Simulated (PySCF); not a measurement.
# Computed structure and properties of Y(NC)3

System: Y(NC)3 (singlet); start: template (D3h). Method: PySCF 2.14.0, RKS PBE0, Y def2-SVP with ECP28, N def2-SVP, C def2-SVP; non-relativistic Hamiltonian with scalar-relativistic core potentials where named; density fitting; no spin-orbit coupling.

Input of the relaxation:

```python
mol = gto.M(atom='''
Y      0.00000    -0.00000    -0.00000
N      2.28780    -0.00000    -0.00000
C      3.46780    -0.00001    -0.00000
N     -1.14390     1.98130    -0.00000
C     -1.73389     3.00320    -0.00000
N     -1.14391    -1.98129     0.00000
C     -1.73390    -3.00320     0.00000''',
    basis={'Y': 'def2-SVP', 'N': 'def2-SVP', 'C': 'def2-SVP'},
    ecp={'Y': 'def2-SVP'},
    charge=0, spin=0)
mf = dft.RKS(mol, xc='PBE0')
mf.grids.atom_grid = (50, 194)
mf = mf.density_fit()  # fitting sets: Y def2-universal-JKFIT, N def2-universal-JKFIT, C def2-universal-JKFIT
mf.conv_tol = 1e-08; mf.max_cycle = 55
mf.kernel(dm0)  # dm0: converged density of the start geometry
# quasi-Newton relaxation in Cartesian coordinates to a largest gradient under 0.00045 Eh/bohr, steps kept in the point group
```

Run from Python with OMP_NUM_THREADS=2; the lines above give its settings. Where DIIS fails, smearing, a level shift and second-order steps follow.
It took 18 s on 2 threads of Arm Neoverse V1 (shared host), from the converged density of the start.

Course of the relaxation:

```csv
step,energy above end (eV),largest force component within the symmetry (eV/Å)
0,0.2907,2.223
1,0.0891,1.123
2,0.0047,0.256
3,0.0000,0.014
4,0.0000,0.002
```

Relaxed geometry (D3h):

```xyz
7

Y     0.0000    0.0000    0.0000
N     2.1742    0.0000    0.0000
C     3.3611    0.0000    0.0000
N    -1.0871    1.8830    0.0000
C    -1.6805    2.9108    0.0000
N    -1.0871   -1.8830    0.0000
C    -1.6806   -2.9108    0.0000
```

| contact | Å |
| --- | --- |
| Y1–N2 (NC) | 2.174 |
| Y1–N4 (NC) | 2.174 |
| Y1–N6 (NC) | 2.174 |

On the finer grid (75, 302):

```
HOMO                                                         : -8.83 eV
LUMO                                                         : -3.52 eV
Dipole about the centre of mass                              : 0.00 D
Set of Mulliken populations of Y1 outside the core potential : s 2.26, p 6.31, d 1.07, f 0.11
D3(BJ) dispersion energy (not in the energies)               : -0.171 eV
```

```json
{"atom": "Y1", "Mulliken (e)": "1.26", "Löwdin (e)": "0.62", "spin (e)": "0.00"}
{"atom": "N2", "Mulliken (e)": "-0.34", "Löwdin (e)": "-0.18", "spin (e)": "0.00"}
{"atom": "C3", "Mulliken (e)": "-0.08", "Löwdin (e)": "-0.03", "spin (e)": "0.00"}
{"atom": "N4", "Mulliken (e)": "-0.34", "Löwdin (e)": "-0.18", "spin (e)": "0.00"}
{"atom": "C5", "Mulliken (e)": "-0.08", "Löwdin (e)": "-0.03", "spin (e)": "0.00"}
{"atom": "N6", "Mulliken (e)": "-0.34", "Löwdin (e)": "-0.18", "spin (e)": "0.00"}
{"atom": "C7", "Mulliken (e)": "-0.08", "Löwdin (e)": "-0.03", "spin (e)": "0.00"}
```

On the grid (50, 194), as all that follows. Harmonic modes: a minimum within the noise of the softest modes; lowest 38 cm⁻¹ (negative: unstable), highest 2154 cm⁻¹, zero-point energy 0.544 eV.

Taking off one NC (charge -1, singlet; the rest: singlet) in vacuum, both parts rigid, costs 9.15 eV; the small basis without counterpoise inflates it. Most of it is the attraction of opposite charges; other ways to part are cheaper, and one spin state was tried for the rest.

Rigid scan of NC along the line from its metal:

(distance to N2 (Å), energy (eV)): (1.87, 1.016), (1.97, 0.391), (2.07, 0.085), (2.17, 0.000), (2.27, 0.065), (2.37, 0.230), (2.57, 0.724), (2.87, 1.596), (3.27, 2.672), (3.77, 3.693)

One start shape was tried, so this needn't be the lowest isomer.
